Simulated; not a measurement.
Results of a calculation; reference values are marked as such.
Question: Ionisation of the lawrencium ion Lr+, [Rn] 5f14 7s2, to [Rn] 5f14 7s1 as the strength of local exchange is varied. Level of theory: Dirac Kohn-Sham, Slater X-alpha exchange (alpha = 2/3 is LDA exchange), no correlation, spin-unpolarised, spherical densities, point nucleus (a radial shooting solver on a logarithmic mesh with Libxc functionals).

| alpha | E(Lr+) (hartree) | exchange (hartree) | IE (eV) | -e of the level emptied (eV) | <r> of it (bohr) |
|---|---|---|---|---|---|
| 0.61 | -37707.7152 | -516.6287 | 13.679 | 10.319 (7s1/2) | 3.238 |
| 0.667 | -37756.0232 | -565.6731 | 14.102 | 10.725 (7s1/2) | 3.200 |
| 0.714 | -37795.9055 | -606.2115 | 14.455 | 11.065 (7s1/2) | 3.169 |
| 0.945 | -37992.5715 | -806.7444 | 16.254 | 12.807 (7s1/2) | 3.026 |
| 1.003 | -38042.1199 | -857.4310 | 16.721 | 13.263 (7s1/2) | 2.993 |
| x | -37932.0098 | -744.8807 | 15.691 | 12.259 (7s1/2) | 3.069 |

Which alpha was used in the last row?

Answer: alpha = 0.874. NIST Atomic Spectra Database: 14.54 +/- 0.04 eV (theoretical). The Delta-SCF value meets it near alpha = 0.72. Spin polarisation and multiplet splitting are left out, so open shells lie too high by an amount that depends on their filling.

Beside tabulated values, note that spin-unpolarised runs miss the spin-polarisation part of the exchange energy of open shells.

Cost: 12 timed runs behind this took 0.16 to 0.17 s of wall time each (median 0.16 s), on one thread (processor not recorded).
